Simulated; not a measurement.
All-electron atom: Mc I in [Rn] 5f14 6d8 7s2 7p5 (a chosen configuration; the ground configuration is not known).

Calculated with a radial shooting solver on a logarithmic mesh with Libxc functionals: Dirac Kohn-Sham, B86b exchange with PBE correlation, spin-unpolarised, spherical densities, point nucleus; open shells are shared between the two j in proportion to 2j + 1.

Energy parts (Ry):
| part | energy |
|---|---|
| total | -102449.3509 |
| kinetic | 156691.4513 |
| electron-nucleus | -293562.2031 |
| Hartree | 35922.5280 |
| exchange-correlation | -1501.1271 |

Orbitals (lengths in bohr, moments of r in powers of bohr; <r^-3> diverges for s and p1/2):
orbital     occ.  eigenvalue (Ry)   <1/r>  <r^-3>      <r^2>
1s1/2          2        -15304.30   209.4       -  0.0001248
2s1/2          2        -3155.271   56.60       -   0.001769
2p1/2          2        -3055.012   56.01       -   0.001134
2p3/2          4        -2117.052   29.68   82190   0.002289
3s1/2          2        -850.5973   19.40       -    0.01185
3p1/2          2        -807.0854   19.15       -    0.01037
3p3/2          4        -578.9048   12.14   22650    0.01639
3d3/2          4        -520.2750   12.04    4110    0.01195
3d5/2          6        -483.1306   11.09    2666    0.01345
4s1/2          2        -246.9757   8.134       -    0.05339
4p1/2          2        -226.6072   7.964       -    0.05193
4p3/2          4        -161.0006   5.596    6727    0.07595
4d3/2          4        -132.3039   5.428    1201    0.07172
4d5/2          6        -122.1594   5.089   748.9    0.07838
4f5/2          6        -84.58277   4.880   205.5    0.06647
4f7/2          8        -81.57205   4.754   185.0    0.06936
5s1/2          2        -66.57225   3.734       -     0.2048
5p1/2          2        -57.57821   3.597       -     0.2126
5p3/2          4        -38.43838   2.685    1957     0.3064
5d3/2          4        -26.21019   2.486   318.7     0.3414
5d5/2          6        -23.58569   2.346   194.5     0.3730
5f5/2          6         -9.03095   1.998   41.13     0.4880
5f7/2          8         -8.44759   1.946   36.42     0.5109
6s1/2          2        -13.63966   1.680       -     0.8185
6p1/2          2        -10.31920   1.559       -     0.9254
6p3/2          4         -5.99625   1.175   417.4      1.417
6d3/2        3.2         -2.24992  0.9453   48.95      2.154
6d5/2        4.8         -1.85929  0.8825   28.40      2.444
7s1/2          2         -1.65542  0.6703       -      4.313
7p1/2    1.66667         -0.85022  0.5601       -      6.097
7p3/2    3.33333         -0.35007  0.3913   40.21      11.90

The highest occupied level is 7p3/2 at -4.763 eV. Summed over all electrons, <r^2> = 101.4 bohr^2, which gives a Langevin (diamagnetic) susceptibility term of -80.3 x 10^-6 cm^3/mol.

Timing: the run behind this needed 0.34 s (wall time) on one thread (processor not recorded).
